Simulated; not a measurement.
Isoelectronic series with 7 electrons, each ion in its NIST ground configuration. Method: scalar-relativistic Kohn-Sham, PBEsol, spin-polarised, spherical densities, finite nucleus; open shells are filled with parallel spins first (spin-orbit coupling, left out, can overturn this in heavy ions); Fermi nuclear charge, rms radius of each element as measured or else 0.836 A^(1/3) + 0.57 fm; computed with a radial shooting solver on a logarithmic mesh with Libxc functionals. Total energies (hartree) and orbital eigenvalues (hartree):

ion     configuration  E (hartree)      2p up    2s down
Ce51+    [He] 2s2 2p3   -5452.1662  -362.4934  -380.7828
Eu56+    [He] 2s2 2p3   -6512.8526  -435.7188  -460.5165
Er61+    [He] 2s2 2p3   -7685.5128  -516.2279  -549.5956
Ta66+    [He] 2s2 2p3   -8977.1455  -604.2131  -648.7695
Pt71+    [He] 2s2 2p3  -10396.1315  -699.8861  -758.9481
Bi76+    [He] 2s2 2p3  -11952.5187  -803.4796  -881.2410
Ra81+    [He] 2s2 2p3  -13658.2554  -915.2489  -1016.999
Np86+    [He] 2s2 2p3  -15529.1168  -1035.471  -1167.985
Cf91+    [He] 2s2 2p3  -17582.9793  -1164.452  -1336.306
Lr96+    [He] 2s2 2p3  -19843.3408  -1302.522  -1524.726
Hs101+   [He] 2s2 2p3  -22341.3618  -1450.041  -1736.937

Time and hardware: 11 timed runs behind this took 0.07 to 0.08 s of wall time each (median 0.07 s), on one thread (processor not recorded).
